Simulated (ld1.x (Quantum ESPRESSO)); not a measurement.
## How hard is this Cf (Z = 98) TM potential?

Cf, norm-conserving Troullier–Martins (Kleinman–Bylander form), made with ld1.x (Quantum ESPRESSO) 7.5 (PBE, scalar-relativistic). Core [Xe] 4f14 5d10 6s2, reference 5f9 6p6 6d1 7s2 7p0. Waves: 7s (bound): rc 3.86 bohr; 6p (bound): rc 2.68 bohr; 5f (bound): rc 1.22 bohr; 6d (bound): rc 4.40 bohr. Local part: the d channel. Core correction: none.

The pseudo-atom Hamiltonian at the reference potential is diagonalised in spherical Bessel functions j_l(qr) that vanish at 20 bohr, with q² up to the cutoff. All-electron valence levels (Ry): 7s -0.3448, 6p -1.9923, 7p -0.0812, 5f -0.6115, 6d -0.1329.

Problem. How do the lowest levels (Ry) of each channel move with the cutoff, and are there ghosts?

Solution.

```json
{"cutoff (Ry)": "8", "s #1": "-0.3445", "p #1": "-1.9366", "p #2": "-0.0766", "p #3": "0.0495", "f #1": "0.0957", "d #1": "-0.1296", "d #2": "0.0519", "Σ f·Δε (mRy)": "6703.7"}
{"cutoff (Ry)": "21", "s #1": "-0.3448", "p #1": "-1.9921", "p #2": "-0.0852", "p #3": "0.0463", "f #1": "0.0957", "d #1": "-0.1329", "d #2": "0.0516", "Σ f·Δε (mRy)": "6366.5"}
{"cutoff (Ry)": "45", "s #1": "-0.3449", "p #1": "-1.9924", "p #2": "-0.0852", "p #3": "0.0463", "f #1": "0.0957", "d #1": "-0.1329", "d #2": "0.0516", "Σ f·Δε (mRy)": "6364.5"}
{"cutoff (Ry)": "80", "s #1": "-0.3449", "p #1": "-1.9924", "p #2": "-0.0852", "p #3": "0.0463", "f #1": "-0.1917", "d #1": "-0.1329", "d #2": "0.0516", "Σ f·Δε (mRy)": "3777.9"}
{"cutoff (Ry)": "140", "s #1": "-0.3449", "p #1": "-1.9924", "p #2": "-0.0852", "p #3": "0.0463", "f #1": "-0.6044", "d #1": "-0.1329", "d #2": "0.0516", "Σ f·Δε (mRy)": "64.4"}
{"cutoff (Ry)": "260", "s #1": "-0.3449", "p #1": "-1.9924", "p #2": "-0.0852", "p #3": "0.0463", "f #1": "-0.6115", "d #1": "-0.1329", "d #2": "0.0516", "Σ f·Δε (mRy)": "0.4"}
{"cutoff (Ry)": "400", "s #1": "-0.3449", "p #1": "-1.9924", "p #2": "-0.0852", "p #3": "0.0463", "f #1": "-0.6115", "d #1": "-0.1329", "d #2": "0.0516", "Σ f·Δε (mRy)": "0.0"}
```

Result: ghost state, extra bound levels that the all-electron valence spectrum of the same l lacks: s at -3.7 eV (a true bound ghost makes a file unfit for plane-wave use); 10 mRy is reached at 160 Ry and 1 mRy at 200 Ry.

4 of 7 tests not solved or not reliable.

Timing: the run behind this needed 3.8 s of wall time on one thread (processor not recorded).
